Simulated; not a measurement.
`C[CH2][Al]([OH])[Cl]` + H₂O → `C[CH2][Al]([OH])[OH]` + HCl  (formal hydrolysis of the Al–Cl bond)

Gas-phase electronic energies from the program, PBE0-D4/def2-TZVP geometries. CBS: MP2 limit from def2 TZ/QZ plus the TZ coupled-cluster correction, frozen cores. This one scheme is used for every species. Functionals use def2-TZVPP. Each species was taken in one conformer, which may not be the lowest.

```
               species  PBE energy (Eh)
`C[CH2][Al]([OH])[Cl]`       -857.38299
                   H₂O        -76.38007
`C[CH2][Al]([OH])[OH]`       -473.12250
                   HCl       -460.62738
```

Problem. Work out ΔE.

Solution. ΔE = (-473.12250) + (-460.62738) − (-857.38299) − (-76.38007) = 0.01318 Eh = +8.3 kcal/mol. CCSD(T)/CBS gives +8.6 kcal/mol.

Largest T1 diagnostic among the species: 0.011.

From BLYP to BHLYP (50 % exact exchange), in def2-TZVPP and without D4, ΔE moves by +1.4 kcal/mol. At CCSD(T), def2-SVP lies −0.9 kcal/mol from the extrapolated value and def2-TZVPP −1.1 kcal/mol.

Wall-clock times of runs on species here: CCSD(T)/def2-TZVPP single point (4 runs), 0.25 s to 2.9 min each. They ran on 2 to 4 threads of Arm Neoverse V1 or Arm Neoverse V2 (where recorded). Some shared hosts; development build.
